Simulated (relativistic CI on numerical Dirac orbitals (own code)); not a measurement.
Energy levels of Bh43+

Calculated at this level of theory: Dirac-Coulomb-Breit CI, separate exchange-only KLI orbitals for each configuration, QED by a radiative potential, unscaled Slater integrals (own radial code, finite nucleus).

Configuration list (outside the closed core [Kr] 4d10): 4f¹⁴5s²5p², 4f¹⁴5s5p³, 4f¹⁴5s²5p5d, 4f¹⁴5p⁴, 4f¹⁴5s²5d², 4f¹⁴5s²5p5f, 4f¹⁴5s5p²5d, 4f¹⁴5s²5p5g, 4f¹⁴5s²5f², 4f¹⁴5s5p²5f, 4f¹⁴5p²5d², 4f¹²5s²5p⁴, 4f¹⁴5s²5d5f, 4f¹⁴5s5p²5g, 4f¹⁴5p³5d, 4f¹⁴5s5p5d². Levels of other configurations are missing.

The lowest level is 4f¹⁴5s²5p² ³P0, with 68 % of that term; Hund's rules for 4f¹⁴5s²5p² give ³P with J = 0, in agreement.

```tsv
No.	Configuration	Term	J	E (10³ cm⁻¹)	%	Next component (%)
1	4f¹⁴5s²5p²	³P	0	0.0	68	32 ¹S
2	4f¹⁴5s²5p²	³P	1	1557.8	100	
3	4f¹⁴5s²5p²	¹D	2	1585.4	65	34 ³P
4	5s5p³(2P°)	³P°	2	2367.8	48	26 ⁵S°
5	5s5p³(2D°)	³D°	1	2466.5	31	29 ¹P°
6	4f¹⁴5s²5p5d	³F°	2	2792.9	75	20 ¹D°
7	4f¹⁴5s²5p5d	³D°	1	2910.6	50	30 ¹P°
8	4f¹⁴5s²5p5d	³P°	2	3133.9	47	34 ³D°
9	4f¹⁴5s²5p5d	³F°	3	3138.1	49	28 ¹F°
10	4f¹⁴5s²5p²	³P	2	3165.7	65	34 ¹D
11	4f¹⁴5s²5p²	¹S	0	3228.0	68	32 ³P
12	5s5p²(1S)<2S>5d	³D	1	3615.2	46	37 ⁵F
13	5s5p²(1S)<2S>5d	³D	2	3640.3	30	17 ⁵F
14	5s5p³(2D°)	³D°	2	3890.5	50	47 ⁵S°
15	5s5p²(1S)<2S>5d	³D	3	3938.8	36	18 ⁵D
16	5s5p³(2D°)	³D°	3	3955.6	98	1 4f¹⁴5s²5p5d ³F°
17	5s5p²(3P)<4P>5d	³F	2	3990.0	27	25 ³D
18	5s5p³(2P°)	³P°	0	3990.8	97	3 4f¹⁴5s²5p5d ³P°
19	5s5p³(2P°)	³P°	1	4048.2	37	23 ³D°
20	5s5p³(2D°)	¹D°	2	4054.9	72	15 ³D°
21	5s5p³(4S°)	³S°	1	4062.4	32	28 ³P°
22	4f¹⁴5s²5p5d	³D°	2	4450.9	50	23 ¹D°
23	4f¹⁴5s²5p5d	³P°	0	4464.4	96	3 4f¹⁴5s5p³ ³P°
24	4f¹⁴5s²5p5d	³F°	3	4466.3	49	35 ¹F°
25	4f¹⁴5s²5p5d	³P°	1	4466.9	56	36 ³D°
26	4f¹⁴5s²5p5f	³G	3	4632.7	72	19 ¹F
27	4f¹⁴5s²5p5d	³F°	4	4661.3	99	
28	4f¹⁴5s²5p5f	³F	2	4676.3	45	31 ¹D
29	4f¹⁴5s²5p5d	³P°	2	4701.8	44	41 ¹D°
30	4f¹⁴5s²5p5f	³G	4	4738.9	42	30 ¹G
31	4f¹⁴5s²5p5f	³D	3	4739.7	52	29 ³F
32	4f¹⁴5s²5p5d	³D°	3	4786.4	62	36 ¹F°
33	4f¹⁴5s²5p5d	¹P°	1	4805.2	63	24 ³P°
34	4f¹⁴5p⁴	³P	2	4866.0	61	30 ¹D
35	4f¹⁴5p⁴	¹S	0	4921.3	59	32 ³P
36	5s5p²(3P)<4P>5d	⁵D	0	5103.7	82	15 ³P
37	5s5p²(3P)<4P>5d	⁵D	1	5108.2	51	22 ⁵F
38	5s5p²(3P)<4P>5d	⁵F	2	5110.5	44	22 ³F
39	5s5p²(3P)<4P>5d	⁵F	3	5133.0	43	35 ³F
40	5s5p²(1D)<2D>5d	³G	4	5192.2	31	28 ³F
41	5s5p²(3P)<2P>5d	³F	2	5238.6	64	13 ³P
42	5s5p²(3P)<4P>5d	³D	3	5254.2	31	18 ¹F
43	5s5p²(1D)<2D>5d	³P	1	5261.2	21	17 ⁵P
44	5s5p²(1D)<2D>5d	³D	2	5266.2	31	22 ³P
45	5s5p²(3P)<2P>5d	³D	1	5279.6	38	19 ⁵P
46	5s5p²(1D)<2D>5d	³G	3	5283.9	39	23 ³F
47	5s5p²(1D)<2D>5d	³D	1	5355.5	45	22 ³P
48	5s5p²(3P)<4P>5d	⁵D	4	5367.3	47	34 ⁵F
49	5s5p²(3P)<2P>5d	³F	2	5382.2	33	22 ¹D
50	5s5p²(1D)<2D>5d	³P	0	5382.3	75	16 ¹S
51	5s5p²(1D)<2D>5d	³G	5	5441.2	61	38 ⁵F
52	5s5p²(3P)<4P>5d	³P	2	5444.4	36	17 ⁵P
53	5s5p²(1S)<2S>5f	³F°	2	5460.3	44	33 ⁵G°
54	5s5p²(1S)<2S>5f	³F°	3	5463.4	29	14 ⁵G°
55	5s5p²(3P)<4P>5d	³F	3	5486.5	43	16 ⁵P
56	5s5p²(1D)<2D>5d	³D	3	5517.6	59	13 ¹F
57	5s5p²(3P)<4P>5d	³P	1	5519.5	38	32 ³D
58	5s5p²(1D)<2D>5d	¹G	4	5529.0	45	35 ³F
59	5s5p²(1D)<2D>5d	¹D	2	5534.2	35	20 ³D
60	5s5p²(1S)<2S>5f	³F°	4	5542.9	38	18 ⁵D°
61	5s5p²(3P)<2P>5d	³D	3	5561.0	43	26 ³F
62	5s5p²(3P)<4P>5f	³G°	3	5571.2	25	24 ³F°
63	5s5p²(3P)<2P>5d	³F	4	5578.7	60	27 ³G
64	5s5p³(2P°)	³P°	2	5579.3	50	18 ⁵S°
65	5s5p²(3P)<4P>5d	³D	1	5581.6	40	30 ¹P
66	5s5p²(3P)<4P>5d	³P	0	5627.2	51	41 ¹S
67	5s5p²(1D)<2D>5d	³S	1	5628.1	29	29 ³P
68	5s5p²(3P)<2P>5d	³D	2	5636.4	45	24 ¹D
69	5s5p²(1D)<2D>5d	¹F	3	5642.8	46	30 ³F
70	5s5p²(3P)<2P>5d	³P	2	5658.4	42	22 ³F
```

Energies count from the lowest computed level; ° marks odd parity. Percentages are summed over parent terms; the parents shown are those of the largest component, closed shells are left out there, and <> holds an intermediate term.

The mean weight of the leading LS term, summed over parents, in these 70 levels is 51 %, and that of the leading jj configuration (from the same eigenvectors) 97 %, so jj coupling describes them better and the LS labels are nominal.

At this charge energies of transitions that change n are usually good to better than 1 %, and those within a shell (Δn = 0) to a few per cent.

LS names give the leading component of a level, which can be under half, so a name can repeat, a term be missing and a line seem to break the LS rules.

Timing: the run behind this needed 2.2 s of wall time on one thread (processor not recorded).
